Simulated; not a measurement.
Reactions of C2H8SSn, SMILES `C[S][SnH2][CH3]`.

Isolated molecules relaxed with PBE0-D4/def2-TZVP; ΔE leaves out vibrations. CCSD(T)/CBS is the MP2 limit (def2-TZVPP, def2-QZVPP) plus CCSD(T) − MP2 in def2-TZVPP, frozen cores. This one scheme is used for every species. DFT in def2-TZVPP. B3LYP here is the variant with VWN-RPA as its local correlation; programs differ in this. def2 core potentials past Kr. For Sn outer-core shells are correlated without core-valence functions, which leaves a few kJ/mol of doubt a bond. One conformer a species, not always the lowest.

```csv
reaction,B2PLYP (kJ/mol),B3LYP-D4 (kJ/mol)
`C[S][SnH2][CH3]` + CH₃OH → `C[O][SnH2][S]C` + CH₄,-43,-45
`C[S][SnH2][CH3]` + `C=CBCl` → `C=[CH][SnH2][CH3]` + `CSBCl`,19,23
`C[S][SnH2][CH3]` + `NB(N)O` → `COB(N)N` + `C[S][SnH3]`,79,75
`C[S][SnH2][CH3]` + CH₃SH → `C[S][SnH2][S]C` + CH₄,-81,-88
`C[S][SnH2][CH3]` + `[SiH3]S` → `[CH3][SnH2][SiH2]S` + CH₃SH,33,31
`C[S][SnH2][CH3]` + H–F → `[CH3][SnH2][F]` + CH₃SH,-12,-8
`C[S][SnH2][CH3]` → `CC[S][SnH3]`,27,24
`C[S][SnH2][CH3]` → `SC[CH2][SnH3]`,109,110
`C[S][SnH2][CH3]` + `C=N` → `C=[N][SnH2][CH3]` + CH₃SH,60,64
```

(1) Give the CCSD(T)/CBS values in the same order. (Estimate.)

Largest T1 diagnostic: 0.013, for `C=[N][SnH2][CH3]`.

Answers

(1) The program gave: -39, 18, 89, -83, 33, 3, 29, 111, 66 kJ/mol.

Wall-clock times of runs on species here: PBE0-D4/def2-TZVP vibrational analysis (14 runs), 1.2 s to 2.9 min each. They ran on 2 to 4 threads of various Arm Neoverse and Intel Xeon processors (where recorded). Some shared hosts; development build.
